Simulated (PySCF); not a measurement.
A side-by-side comparison of computed properties.

First species: 1-cyclopropylethanol, C₅H₁₀O.
SMILES: `C[C@H](O)C1CC1`

Second species: C₅H₃F₃O₂.
SMILES: `O=C1CC(C(F)(F)F)=CO1`

Levels: PBE0/def2-SVPD for dipole moment, HOMO energy, LUMO energy, HOMO–LUMO gap, static isotropic polarisability and electronic spatial extent ⟨r²⟩ about the centre of nuclear charge; TDDFT PBE0/def2-SVPD for lowest singlet excitation; TDA PBE0/def2-SVPD for lowest triplet excitation (Tamm–Dancoff); GFN2-xTB for rotational constant A and rotational constant C. Geometries: GFN2-xTB. Each species is one conformer at its optimised geometry, gas phase, non-relativistic unless stated; the electronic structure was computed with PySCF and density fitting.

Dipoles, sizes and rotational constants follow the conformer. The torsions of the flexible species, by atom-mapped SMILES:
- `[CH3:1][C@H:2]([OH:3])[CH:4]1[CH2:5][CH2:6]1`: C1–C2–C4–C5 -161°, H–O3–C2–C1 -64°
- `[O:1]=[C:2]1[CH2:3][C:4]([C:5]([F:6])([F:7])[F:8])=[CH:9][O:10]1`: C3–C4–C5–F6 60°

Q: Which of the two has the higher rotational constant C, and by how much?

A: The first: 2.029 GHz against 0.724 GHz, a difference of 1.305 GHz.

Q: Which has the higher HOMO energy?

A: The first: -7.74 eV against -8.13 eV, a difference of 0.39 eV.

Q: Which of the two has the higher S1 energy, and by how much?

A: The first: 7.02 eV against 5.49 eV, a difference of 1.53 eV.

Q: Which has the higher ⟨r²⟩?

A: The second: 1453 bohr² against 654 bohr², a difference of 799 bohr².

Q: Which has the higher dipole moment?

A: The first: 1.70 D against 1.22 D, a difference of 0.48 D.

Q: Which of the two has the higher HOMO–LUMO gap, and by how much?

A: The first: 8.43 eV against 6.66 eV, a difference of 1.77 eV.

Q: Which has the higher T1 energy?

A: The first: 6.75 eV against 3.92 eV, a difference of 2.83 eV.

Q: Which has the higher LUMO energy?

A: The first: 0.69 eV against -1.47 eV, a difference of 2.16 eV.

On the first: In atomic units the dipole is 0.67 e·bohr (1 au = 2.5417 D). In wavenumbers S1 is 56700 cm⁻¹ (1 eV = 8065.54 cm⁻¹).

On the second: No computed singlet falls in the visible range (750 to 380 nm, 1.65 to 3.26 eV); S1 lies 2.23 eV above its blue end. The polarisability is 9.47 Å³ as a volume (1 au = 0.148185 Å³), or 0.84 au for each of the 76 electrons.

Of two timed runs behind this (TDDFT PBE0/def2-SVPD; inputs of 13 to 16 atoms), the shorter needed 27 s of wall time and the longer 53 s, on one thread of Arm Neoverse V2 (where recorded). Some hosts were shared, so the times are rough.
